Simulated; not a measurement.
Species: Bh. Configuration: [Rn] 5f14 6d5 7s2. Calculated with a radial shooting solver on a logarithmic mesh with Libxc functionals: scalar-relativistic Kohn-Sham, PBEsol, spin-unpolarised, spherical densities, finite nucleus; Fermi nuclear charge, rms radius 5.97 fm (estimated from 0.836 A^(1/3) + 0.57 fm).

Radial electron density D(r) = 4 pi r^2 rho(r):

r (bohr),D(r) (e/bohr)
0.000883,45.02
0.001028,52.92
0.001206,62.33
0.001404,72.32
0.001648,83.87
0.001934,96.31
0.002251,108.7
0.002642,121.9
0.0031,134.6
0.003609,145.6
0.004236,155.1
0.004971,161.7
0.005787,164.5
0.006791,163.5
0.007905,159.0
0.009277,151.9
0.01089,144.5
0.01267,140.1
0.01487,141.6
0.01745,151.5
0.02032,168.6
0.02384,191.1
0.02798,211.2
0.03257,220.6
0.03823,215.6
0.0445,199.3
0.05222,180.8
0.06129,175.0
0.07135,187.0
0.08372,208.7
0.09825,218.4
0.1144,203.0
0.1342,169.9
0.1563,147.5
0.1834,150.3
0.2152,165.5
0.2505,162.5
0.294,130.1
0.345,89.32
0.4016,67.46
0.4713,64.59
0.5531,65.49
0.6439,58.72
0.7556,45.72
0.8797,33.91
1.032,24.63
1.211,17.71
1.41,12.46
1.655,8.261
1.942,5.452
2.261,3.761
2.653,2.553
3.114,1.640
3.625,0.9679
4.254,0.4772
4.952,0.2067
5.811,0.07127
6.819,0.01993
7.939,0.004750
9.316,0.0008073

D(r) has 5 maxima, at r = 0.00602, 0.0336, 0.0967, 0.229, 0.527 bohr, and minima at 0.0133, 0.0594, 0.165, 0.446 bohr, inside which lie 1.78, 10.57, 30.20, 62.93 electrons.

Run time: the calculation behind this took 0.19 s (wall time) on one thread (processor not recorded).
